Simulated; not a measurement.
Input:

Input:
```yaml
crystal:
  periodic: [false, false, false]
  atoms:
    - {symbol: C, position_ang: [-0.57953066, -0.00171288, -0.00616437]}
    - {symbol: C, position_ang: [0.67202206, 0.00198625, 0.00714819]}
    - {symbol: H, position_ang: [1.75324261, 0.00518195, 0.01864896]}
    - {symbol: H, position_ang: [-1.15674222, 0.93590400, -0.02445489]}
    - {symbol: H, position_ang: [-1.15144876, -0.94272618, -0.00009696]}
basis:
  gaussian:
    orbitals: def2-SVP
total_charge: 1
magnetization: {spin_polarized: false}
correlation: {method: ccsd_t, electrons: outside_noble_gas}
```

Task: What final total energy does it print?

Result: -77.29620 Eh (CCSD(T)/def2-SVP). The basis has 43 functions.

It need not be the lowest isomer of its formula.
